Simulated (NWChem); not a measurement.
```tsv
	SMILES	formula	geometry optimised at
A	CC(C)Br	C3H7Br	PBE0/def2-SVP
B	CC(C)N	C3H9N	PBE0/def2-SVP
C	ClB(B(Cl)Cl)Cl	B2Cl4	PBE0/def2-SVP
D	C#CC(=C)C	C5H6	PBE0/def2-SVP
```

Question: Rank by dipole moment, lowest first, as NWChem gives it at B3LYP/3-21G. Flexible species stand in one conformer each, which need not be the lowest.

Answer: C (0.00 D), D (0.46 D), B (1.42 D), A (2.05 D)
